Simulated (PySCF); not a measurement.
B(CF3)(Cl)(H) (CHBClF3), SMILES FC(F)(F)BCl. Heavy atoms are numbered as in [BH:1]([C:2]([F:3])([F:4])[F:5])[Cl:6]. Hydrogens are named by the atom that carries them.

Geometry: B3LYP-D3(BJ)/def2-SVP. The structure was generated by enumeration, and PubChem lists no compound with its InChIKey, so it may never have been made.

Computed with PBE/def2-TZVP (PySCF).

ESP charges are fitted to the potential on shells at 1.4 to 2.0 van der Waals radii. Atomic charges (e), one atom of each kind:

```csv
atom,Löwdin,IAO,meta-Löwdin,Mulliken,ESP fit
B1 (BH),…,0.05,0.02,-0.01,0.09
C2,…,0.65,0.65,0.41,0.46
F3,0.23,-0.26,-0.25,-0.13,-0.19
Cl6,0.67,0.04,0.03,-0.05,-0.02
H on B1,…,0.04,0.05,0.05,-0.02
```

### Question
What belongs in the gaps? (Estimate from the structure and the level; the computed values follow.)

### Answer

- B1 (BH), Löwdin: -0.71
- C2, Löwdin: -0.70
- H on B1, Löwdin: 0.07

Computed Mayer and Wiberg (Löwdin basis) orders of the bonds:
```csv
bond,Mayer,Wiberg
B1–C2,0.95,1.11
C2–F3,1.16,1.78
C2–F4,1.12,1.74
C2–F5,1.12,1.74
B1–Cl6,1.45,2.32
```
